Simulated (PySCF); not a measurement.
Constitutional and geometric isomers with formula C2H6BN. All species are isolated molecules in the gas phase. One relaxed conformer stands for each flexible species; it need not be the lowest. Strings in code marks are SMILES.

The four lowest singlet excitations (Tamm–Dancoff). The numbers are results of B3LYP-D3(BJ)/def2-TZVP in PySCF, not measurements. B3LYP has the VWN-RPA correlation part, as in Gaussian. Excitations are Tamm–Dancoff values on a coarser integration grid. The basis has no diffuse functions, so Rydberg states are missing or too high.

```csv
state,energy (eV),wavelength (nm),oscillator strength
S1,3.64,340,0.000
S2,5.03,247,0.009
S3,5.59,222,0.110
S4,5.86,212,0.006
```

Name which member gives these states.
(A) `[H]/B=C/NC`
(B) `B1CCN1`
(C) `[H]/B=C(\C)N`
(D) `C=BCN`

D, `C=BCN`
